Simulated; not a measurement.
Reaction (cleavage of the B–Si bond): `B[SiH2]CC` + `OB[SiH3]` → `BOB[SiH3]` + `CC[SiH3]`

Isolated molecules relaxed with PBE0-D4/def2-TZVP; ΔE leaves out vibrations. CCSD(T)/CBS adds triple-zeta CCSD(T) − MP2 to the extrapolated MP2 energy (def2 sets, frozen cores). DFT in def2-TZVPP. HSE06 is defined as in plane-wave codes. One conformer a species, not always the lowest.

`B[SiH2]CC`:

Z-matrix (Å, degrees):
```
Si
C 1 1.882
B 1 2.009 2 115.9
H 1 1.499 2 109.2 3 -118.5
H 1 1.495 2 109.5 3 125.6
C 2 1.525 1 113.9 3 177.6
H 2 1.096 1 107.8 3 54.6
H 2 1.096 1 108.1 3 -59.4
H 3 1.197 1 120.1 2 168.6
H 3 1.197 1 123.0 2 -13.6
H 6 1.093 2 111.3 1 -60.0
H 6 1.093 2 111.7 1 179.7
H 6 1.093 2 111.3 1 59.5
```

`OB[SiH3]`:

```xyz
8

O     0.898   -0.156   -1.591
B    -0.164    0.177   -0.826
Si   -0.082   -0.123    1.177
H     0.770    0.022   -2.528
H    -1.142    0.649   -1.351
H    -1.195   -1.026    1.593
H    -0.287    1.173    1.886
H     1.202   -0.715    1.640
```

`BOB[SiH3]`:

Z-matrix (Å, degrees):
```
Si
B 1 2.028
H 1 1.491 2 109.1
H 1 1.491 2 109.1 3 -116.7
H 1 1.487 2 113.8 3 121.6
O 2 1.368 1 120.4 3 -121.4
H 2 1.204 1 121.5 3 58.6
B 6 1.368 2 124.7 1 -179.9
H 8 1.199 6 119.5 2 -0.2
H 8 1.195 6 117.3 2 179.9
```

`CC[SiH3]`:

Cartesian coordinates in Å:
```
C 0.281 -0.491 1.303
C 0.636 -0.279 -0.166
Si -0.685 0.648 -1.125
H 1.069 -1.032 1.833
H -0.642 -1.066 1.412
H 0.133 0.462 1.819
H 0.805 -1.240 -0.662
H 1.575 0.277 -0.257
H -0.912 1.993 -0.527
H -1.974 -0.098 -1.084
H -0.287 0.825 -2.548
```

CCSD(T)/CBS gives -133.1 kJ/mol.

(1) Another level gave -135.5 kJ/mol. Which?
A. revPBE-D4/def2-TZVPP
B. HSE06-D4/def2-TZVPP
C. ωB97M-V/def2-TZVPP
D. r2SCANh/def2-TZVPP

Largest T1 diagnostic among the species: 0.014.

## Answers

(1) C. ωB97M-V -135.5, r2SCANh -130.5, HSE06-D4 -124.0, revPBE-D4 -118.1 kJ/mol.

At CCSD(T), def2-SVP lies −9.9 kJ/mol from the extrapolated value and def2-TZVPP −0.2 kJ/mol. From BLYP to BHLYP (50 % exact exchange), in def2-TZVPP and without D4, ΔE moves by −11.7 kJ/mol.

CCSD(T)/CBS has its own doubt, a few kJ/mol and more with outer-core shells, so smaller differences from it don't rank the levels.

Wall-clock times of runs on species here (8 to 13 atoms): revPBE-D4/def2-TZVPP single point (4 runs), 1.4 to 2.2 s each on 2 to 4 threads; PBE0-D4/def2-TZVPP single point (4 runs), 1.9 to 3.2 s each on 2 to 4 threads; HSE06-D4/def2-TZVPP single point, 3 s on 2 threads; B97M-V/def2-TZVPP single point (4 runs), 7 to 11 s each on 2 to 4 threads; PBE0-D4/def2-TZVP relaxation (4 runs), 15 to 62 s each on 2 to 4 threads; PBE0-D4/def2-TZVP vibrational analysis (4 runs), 57 s to 2.2 min each on 2 to 4 threads. They ran on Arm Neoverse V1 or Arm Neoverse V2 (where recorded). Some hosts were shared with other jobs. The program was a development build.
